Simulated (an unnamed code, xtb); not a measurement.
One start relaxed at several levels (xtb for GFN2-xTB, else the unnamed code in def2-TZVP with def2 ECPs; correlated levels with the program's default frozen cores; the unnamed code runs restricted): Hg2Cl2, start arrangement: linear.

```xyz
4

Hg    -0.4079    -0.8647    -0.9101
Hg     0.4079     0.8647     0.9101
Cl    -1.1310    -2.3975    -2.5236
Cl     1.1310     2.3975     2.5236
```
Charge 0, spin multiplicity 1.

MP2 started from a stationary point reached with PBE0-D3(BJ)/def2-TZVP with def2 ECPs. Bonds are judged by distance (1.2 times the sum of covalent radii, 1.32 for bridging hydrogen, 1.5 where pieces are held stiffly; atoms across a flat four-ring of two O, N, S or halogen bridges, and doubly bridged s-block atoms, are not joined).

| level | first stationary point | lowering from it (kcal/mol) | final structure | point group | Cl–Hg bonds (Å) | Hg–Hg bonds (Å) | lowest mode (cm⁻¹) | rough cost (core-s, shared machine) |
|---|---|---|---|---|---|---|---|---|
| GFN2-xTB | very flat minimum (lowest mode 13 cm⁻¹) | 0.0 | network as at the start; a linear chain Cl–Hg–Hg–Cl | D∞h | 2.434 | 2.813 | 13 | - |
| PBE0-D3(BJ) | minimum | 0.0 | network as at the start; a linear chain Cl–Hg–Hg–Cl | D∞h | 2.308 | 2.576 | 50 | 100 |
| MP2 | minimum | 0.0 | network as at the start; a linear chain Cl–Hg–Hg–Cl | D∞h | 2.279 | 2.516 | 53 | 200 (from a pre-relaxed start) |

Spin–orbit coupling is left out, which matters for heavy atoms.
GFN2-xTB: Another start of this set ends 11.0 kcal/mol lower at this level (planar, 3 bonds (2 Cl with 1 neighbour, 1 Hg with 1 neighbour, 1 Hg with 3 neighbours); C2v).
MP2: Another start of this set ends 0.28 kcal/mol lower at this level (Cl2Hg + Hg, closest contact Hg···Hg 3.26 Å; C2v).
